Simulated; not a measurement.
Reactions of CH$_{5}$NOSSi (`C=N[SiH](O)S`).

Program: an electronic-structure code. Geometries: PBE0-D4/def2-TZVP. ΔE: electronic, gas phase. CBS: MP2 limit from def2 TZ/QZ plus the TZ coupled-cluster correction, frozen cores. This one scheme is used for every species, atoms too. For atomizations the MP2-based limit and the directly extrapolated one differ by several kJ/mol either way, and by 10 to 25 for some Ge, Se and Sn compounds, so smaller differences from it don't rank the levels. Open shells (•) are unrestricted, without spin–orbit coupling. Spin–orbit coupling would lower the free atoms: a little for C, O, S, Si. For Br, Ga outer-core shells are correlated without core-valence functions, so the limit isn't a true one: a few kJ/mol of doubt a bond, and 10 to 20 or more in all where bonds break to atoms. Scalar relativity is left out up to krypton. Each species was taken in one conformer, which may not be the lowest.

Question: Order these by ΔE at CCSD(T)/CBS, lowest first. (Estimate.)
A. `C=N[SiH](O)S` + HBr → `C=N[SiH](O)Br` + H₂S
B. `C=N[SiH](O)S` + H₂S → `C=N[SiH](S)S` + H₂O
C. `C=N[SiH](O)S` + NH₃ → `N[SiH](O)S` + `C=N`
D. `C=N[SiH](O)S` → C• + 5 H• + N• + O• + S• + Si•
E. `C=N[SiH](O)S` + `BO` → `BO[SiH](O)S` + `C=N`
F. `C=N[SiH](O)S` + `[GaH3]` → `C=N[SiH](O)[GaH2]` + H₂S

Answer: E (-11.8 kcal/mol), A (-9.2 kcal/mol), C (-3.2 kcal/mol), B (+10.6 kcal/mol), F (+15.5 kcal/mol), D (+887.1 kcal/mol).

Largest T1 diagnostic: 0.014, for `BO`.

Wall times of runs on species here (2 to 11 atoms): PBE0-D4/def2-TZVP relaxation (13 runs), 0.6 to 76 s each on 2 to 4 threads, plus one NVIDIA H100 GPU for one of the runs; PBE0-D4/def2-TZVP vibrational analysis (12 runs), 0.8 s to 2.9 min each on 2 to 4 threads, plus one NVIDIA H100 GPU for one of the runs. They ran on various AMD EPYC, Arm Neoverse and Intel Xeon processors (where recorded). Some hosts and some GPUs were shared, and the program was a development build.
